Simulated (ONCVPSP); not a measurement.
# Pseudopotential generation for actinium: ONCV, PBE, non-relativistic.

The input file (ONCVPSP 4.0.1):

```
# ATOM AND REFERENCE CONFIGURATION
# atsym  z   nc   nv     iexc    psfile
  Ac 89.00   13    4        4      upf
#
#   n    l    f
    1    0    2.00
    2    0    2.00
    2    1    6.00
    3    0    2.00
    3    1    6.00
    3    2   10.00
    4    0    2.00
    4    1    6.00
    4    2   10.00
    4    3   14.00
    5    0    2.00
    5    1    6.00
    5    2   10.00
    6    0    2.00
    6    1    6.00
    6    2    1.50
    7    0    1.50
#
# PSEUDOPOTENTIAL AND OPTIMIZATION
# lmax
    3
#
#   l,   rc,      ep,       ncon, nbas, qcut
    0    3.25    0.00    4    9    3.70
    1    3.05    0.00    4    9    4.40
    2    3.35    0.00    4    8    3.70
    3    3.35    0.08    4    7    3.00
#
# LOCAL POTENTIAL
# lloc, lpopt,  rc(5),   dvloc0
    4    5    2.60    4.00
#
# VANDERBILT-KLEINMAN-BYLANDER PROJECTORs
# l, nproj, debl
    0    2    1.20
    1    2    1.00
    2    2    3.30
    3    3    0.70
#
# MODEL CORE CHARGE
# icmod, fcfact, rcfact
    0    0.00    0.00
#
# LOG DERIVATIVE ANALYSIS
# epsh1, epsh2, depsh
   -3.00    5.00    0.02
#
# OUTPUT GRID
# rlmax, drl
    6.00    0.01
#
# TEST CONFIGURATIONS
# ncnf
    4
# nvcnf
#   n    l    f
    4
    6    0    2.00
    6    1    6.00
    6    2    1.00
    7    0    2.00
#
    4
    6    0    2.00
    6    1    6.00
    6    2    1.00
    7    0    1.00
#
    4
    6    0    2.00
    6    1    6.00
    6    2    1.00
    7    0    0.00
#
    5
    6    0    2.00
    6    1    6.00
    6    2    0.00
    7    0    2.00
    5    3    1.00
#
```

Command:

```bash
oncvpspnr.x < Ac.dat > Ac.out
```

The program printed (shortened: citation, most of the input echo, consistency checks and plot data are left out):

```
ONCVPSP  (Optimized Norm-Conservinng Vanderbilt PSeudopotential)
scalar-relativistic version 4.0.1

#   n    l    f        energy (Ha)
    1    0    2.00    -3.4452054E+03
    2    0    2.00    -5.9287056E+02
    2    1    6.00    -5.7285409E+02
    3    0    2.00    -1.4734869E+02
    3    1    6.00    -1.3764004E+02
    3    2   10.00    -1.1950834E+02
    4    0    2.00    -3.6173443E+01
    4    1    6.00    -3.1756652E+01
    4    2   10.00    -2.3544427E+01
    4    3   14.00    -1.2233565E+01
    5    0    2.00    -7.6877703E+00
    5    1    6.00    -6.0353870E+00
    5    2   10.00    -3.1875232E+00
    6    0    2.00    -1.1596607E+00
    6    1    6.00    -7.1154770E-01
    6    2    1.50    -1.1369118E-01
    7    0    1.50    -1.1055959E-01

Reference configufation results
  iterations    26
  all-electron total energy (Ha)   -2.37261057D+04

Begin loop to  construct optimized pseudo wave functions
and semi-local pseudopoentials for all angular momenta

Calculating optimized projector #   1

 for l=   0

    Fraction of norm inside rc  0.982348
    Optimizing pswf for qcut=   3.70 a_B^-1,  ecut=   6.84 Ha
    Residual kinetic energy error=  2.00D-06 Ha

    Energy error per electron        Cutoff
         Ha          eV             Ha
         0.01000     0.27211        1.61
         0.00100     0.02721        4.03
         0.00010     0.00272        5.21
         0.00001     0.00027        6.25

Calculating optimized projector #   2

 for l=   0

    Fraction of norm inside rc  0.121947
    Optimizing pswf for qcut=   3.70 a_B^-1,  ecut=   6.84 Ha
    Residual kinetic energy error=  5.71D-06 Ha

    Energy error per electron        Cutoff
         Ha          eV             Ha
         0.01000     0.27211        1.34
         0.00100     0.02721        3.96
         0.00010     0.00272        5.41
         0.00001     0.00027        6.99

   Wellstate for l =  1  n =  8
     eigenvalue =   0.2885
     asymptotic potential =   0.7885
     half-point radius =  9.8613

Calculating optimized projector #   1

 for l=   1

    Fraction of norm inside rc  0.921461
    Optimizing pswf for qcut=   4.41 a_B^-1,  ecut=   9.71 Ha
    Residual kinetic energy error=  6.79D-07 Ha

    Energy error per electron        Cutoff
         Ha          eV             Ha
         0.01000     0.27211        2.62
         0.00100     0.02721        4.01
         0.00010     0.00272        6.79
         0.00001     0.00027        8.41

Calculating optimized projector #   2

 for l=   1

    Fraction of norm inside rc  0.082228
    Optimizing pswf for qcut=   4.41 a_B^-1,  ecut=   9.71 Ha
    Residual kinetic energy error=  2.02D-06 Ha

    Energy error per electron        Cutoff
         Ha          eV             Ha
         0.01000     0.27211        2.35
         0.00100     0.02721        3.76
         0.00010     0.00272        7.02
         0.00001     0.00027        8.81

   Wellstate for l =  2  n = 10
     eigenvalue =   3.1863
     asymptotic potential =   3.6863
     half-point radius =  5.8810

Calculating optimized projector #   1

 for l=   2

    Fraction of norm inside rc  0.615119
    Optimizing pswf for qcut=   3.71 a_B^-1,  ecut=   6.86 Ha
    Residual kinetic energy error=  4.43D-07 Ha

    Energy error per electron        Cutoff
         Ha          eV             Ha
         0.01000     0.27211        3.01
         0.00100     0.02721        4.16
         0.00010     0.00272        5.09
         0.00001     0.00027        5.96

Calculating optimized projector #   2

 for l=   2

    Fraction of norm inside rc  0.160267
    Optimizing pswf for qcut=   3.71 a_B^-1,  ecut=   6.86 Ha
    Residual kinetic energy error=  2.04D-04 Ha

    Energy error per electron        Cutoff
         Ha          eV             Ha
         0.01000     0.27211        5.16
         0.00100     0.02721        5.78
         0.00010     0.00272        7.68
         0.00001     0.00027       21.43

WARNING wellstate: localized bound state found for n= 5 l= 3
WARNING this state with energy -0.17032229
WARNING will be used for the first projector

   Wellstate for l =  3  n =  7
     eigenvalue =   0.5297
     asymptotic potential =   1.0297
     half-point radius =  8.7582

   Wellstate for l =  3  n =  8
     eigenvalue =   1.2297
     asymptotic potential =   1.7297
     half-point radius =  7.2494

Calculating optimized projector #   1

 for l=   3

    Fraction of norm inside rc  0.968568
    Optimizing pswf for qcut=   3.00 a_B^-1,  ecut=   4.49 Ha
    Residual kinetic energy error=  2.27D-01 Ha

    Energy error per electron        Cutoff
         Ha          eV             Ha
         0.01000     0.27211       16.05
         0.00100     0.02721       19.55
         0.00010     0.00272       27.02
         0.00001     0.00027       41.77

Calculating optimized projector #   2

 for l=   3

    Fraction of norm inside rc  0.178675
    Optimizing pswf for qcut=   3.00 a_B^-1,  ecut=   4.49 Ha
    Residual kinetic energy error=  1.66D-01 Ha

    Energy error per electron        Cutoff
         Ha          eV             Ha
         0.01000     0.27211       10.22
         0.00100     0.02721       20.60
         0.00010     0.00272       23.68
         0.00001     0.00027       27.80

Calculating optimized projector #   3

 for l=   3

    Fraction of norm inside rc  0.229132
    Optimizing pswf for qcut=   3.00 a_B^-1,  ecut=   4.49 Ha
    Residual kinetic energy error=  5.23D-01 Ha

    Energy error per electron        Cutoff
         Ha          eV             Ha
         0.01000     0.27211        9.84
         0.00100     0.02721       28.66
         0.00010     0.00272       32.89
         0.00001     0.00027       43.16

Construct Vanderbilt / Kleinmman-Bylander projectors

B matrix Hermiticity error, ll=   0
   1   2    4.0583E-09

  Orthonormal projector coefficients -1.6739E+00  6.5452E-01

B matrix Hermiticity error, ll=   1
   1   2   -5.8067E-09

  Orthonormal projector coefficients -1.8030E+00 -7.4176E-01

B matrix Hermiticity error, ll=   2
   1   2    8.2146E-08

  Orthonormal projector coefficients -2.1265E+00 -1.3623E+00

B matrix Hermiticity error, ll=   3
   1   2    6.2814E-08
   1   3    9.8453E-08
   2   3   -4.7659E-08

  Orthonormal projector coefficients -1.2594E+01 -3.9607E+00 -2.4777E+00

Pseudoatom total energy  -28.427745

Diagnostic tests using Vanderbilt-Kleinman-Bylander pseudopotentials
  1 or more projectors used as specified by nproj input data

   l    rcore       rmatch      e in        delta e   norm test  slope test

   0   3.2501338   3.3488149  -1.1596607   0.0000000   1.0000001   1.0000000
   0   3.2501338   3.3488149  -0.1105596   0.0000000   1.0000000   1.0000000

   1   3.0614095   3.1543605  -0.7115477   0.0000001   1.0000002   1.0000003
   1   3.0614095   3.1543605   0.2884523  -0.0000000   1.0000000   1.0000000

   2   3.3689077   3.4711951  -0.1136912   0.0000000   0.9999999   1.0000000
   2   3.3689077   3.4711951   3.1863088   0.0000001   0.9999993   0.9999993

   3   3.3689077   3.4711951  -0.1703223  -0.0000001   0.9999997   0.9999995
   3   3.3689077   3.4711951   0.5296777  -0.0000001   1.0000001   1.0000001
   3   3.3689077   3.4711951   1.2296777  -0.0000000   0.9999993   0.9999993

 Testing for bound ghosts
   n   l    E NL Schr. Eq   E Basis Diag.   E Cutoff

   1   0       -1.159661       -1.159659     33.33
   2   0       -0.110560       -0.105436     33.33

   2   1       -0.711548       -0.711545     42.36

   3   2       -0.113691       -0.113220     30.34

   4   3       -0.170322       -0.170239     34.39

 Testing for highly-localized positive-energy ghosts
       l    <radius>/rc     E Basis Diag.   E Cutoff

       3        0.809964        2.148765     34.39  WARNING - GHOST(+)

Test configuration 0

   n   l     f        eae           eps        diff
   1   0  2.0000-3445.20541665
   2   0  2.0000 -592.87056278
   2   1  6.0000 -572.85409196
   3   0  2.0000 -147.34869091
   3   1  6.0000 -137.64003753
   3   2 10.0000 -119.50833793
   4   0  2.0000  -36.17344330
   4   1  6.0000  -31.75665229
   4   2 10.0000  -23.54442725
   4   3 14.0000  -12.23356475
   5   0  2.0000   -7.68777029
   5   1  6.0000   -6.03538704
   5   2 10.0000   -3.18752325
   6   0  2.0000   -1.15966075   -1.15966075    0.00D+00
   6   1  6.0000   -0.71154770   -0.71154763    7.71D-08
   6   2  1.5000   -0.11369118   -0.11369118    0.00D+00
   7   0  1.5000   -0.11055959   -0.11055959    0.00D+00

    Total energies and differences
      AE_ref= -2.37261057D+04  AE_tst= -2.37261057D+04  dif=  0.00D+00
      PS_ref= -2.84277448D+01  PS_tst= -2.84277448D+01  dif= -4.87D-13
      PSP excitation error=  4.87D-13

Test configuration 1

   n   l     f        eae           eps        diff
   1   0  2.0000-3445.23906788
   2   0  2.0000 -592.90505235
   2   1  6.0000 -572.88854582
   3   0  2.0000 -147.38294708
   3   1  6.0000 -137.67430131
   3   2 10.0000 -119.54269056
   4   0  2.0000  -36.20752863
   4   1  6.0000  -31.79073883
   4   2 10.0000  -23.57852891
   4   3 14.0000  -12.26766007
   5   0  2.0000   -7.72160667
   5   1  6.0000   -6.06923103
   5   2 10.0000   -3.22144573
   6   0  2.0000   -1.19144359   -1.19069669    7.47D-04
   6   1  6.0000   -0.74110300   -0.74101072    9.23D-05
   6   2  1.0000   -0.13397281   -0.13424147   -2.69D-04
   7   0  2.0000   -0.12207916   -0.12200854    7.06D-05

    Total energies and differences
      AE_ref= -2.37261057D+04  AE_tst= -2.37261020D+04  dif=  3.73D-03
      PS_ref= -2.84277448D+01  PS_tst= -2.84239344D+01  dif=  3.81D-03
      PSP excitation error= -8.14D-05

Test configuration 2

   n   l     f        eae           eps        diff
   1   0  2.0000-3445.43743843
   2   0  2.0000 -593.10308472
   2   1  6.0000 -573.08659037
   3   0  2.0000 -147.58099766
   3   1  6.0000 -137.87235367
   3   2 10.0000 -119.74072711
   4   0  2.0000  -36.40552133
   4   1  6.0000  -31.98872997
   4   2 10.0000  -23.77651460
   4   3 14.0000  -12.46564929
   5   0  2.0000   -7.91926001
   5   1  6.0000   -6.26682435
   5   2 10.0000   -3.41883549
   6   0  2.0000   -1.38763711   -1.38737941    2.58D-04
   6   1  6.0000   -0.93666634   -0.93660474    6.16D-05
   6   2  1.0000   -0.31845404   -0.31852715   -7.31D-05
   7   0  1.0000   -0.27805927   -0.27798125    7.80D-05

    Total energies and differences
      AE_ref= -2.37261057D+04  AE_tst= -2.37259033D+04  dif=  2.02D-01
      PS_ref= -2.84277448D+01  PS_tst= -2.82253393D+01  dif=  2.02D-01
      PSP excitation error= -2.60D-06

Test configuration 3

   n   l     f        eae           eps        diff
   1   0  2.0000-3445.66942615
   2   0  2.0000 -593.33459210
   2   1  6.0000 -573.31811322
   3   0  2.0000 -147.81248903
   3   1  6.0000 -138.10385025
   3   2 10.0000 -119.97221254
   4   0  2.0000  -36.63685833
   4   1  6.0000  -32.22006413
   4   2 10.0000  -24.00784143
   4   3 14.0000  -12.69698197
   5   0  2.0000   -8.14987118
   5   1  6.0000   -6.49731903
   5   2 10.0000   -3.64895191
   6   0  2.0000   -1.61467678   -1.61524908   -5.72D-04
   6   1  6.0000   -1.16177109   -1.16182047   -4.94D-05
   6   2  1.0000   -0.52762382   -0.52738424    2.40D-04

    Total energies and differences
      AE_ref= -2.37261057D+04  AE_tst= -2.37255404D+04  dif=  5.65D-01
      PS_ref= -2.84277448D+01  PS_tst= -2.78624453D+01  dif=  5.65D-01
      PSP excitation error=  5.65D-05

Test configuration 4

   n   l     f        eae           eps        diff
   1   0  2.0000-3445.07592341
   2   0  2.0000 -592.73196163
   2   1  6.0000 -572.71762295
   3   0  2.0000 -147.19953025
   3   1  6.0000 -137.49123246
   3   2 10.0000 -119.36055024
   4   0  2.0000  -36.02772037
   4   1  6.0000  -31.61094520
   4   2 10.0000  -23.39862364
   4   3 14.0000  -12.08642944
   5   0  2.0000   -7.54847311
   5   1  6.0000   -5.89877844
   5   2 10.0000   -3.05973715
   6   0  2.0000   -1.10437074   -1.13321589   -2.88D-02
   6   1  6.0000   -0.66889599   -0.68998885   -2.11D-02
   7   0  2.0000   -0.11259232   -0.11242946    1.63D-04
   5   3  1.0000   -0.09266310   -0.15492980   -6.23D-02

    Total energies and differences
      AE_ref= -2.37261057D+04  AE_tst= -2.37261306D+04  dif= -2.48D-02
      PS_ref= -2.84277448D+01  PS_tst= -2.84826838D+01  dif= -5.49D-02
      PSP excitation error=  3.01D-02
```

oncvpspnr.x prints “scalar-relativistic version” in its banner although the run is non-relativistic.

The run took about 6.1 s on one core of a shared server CPU.
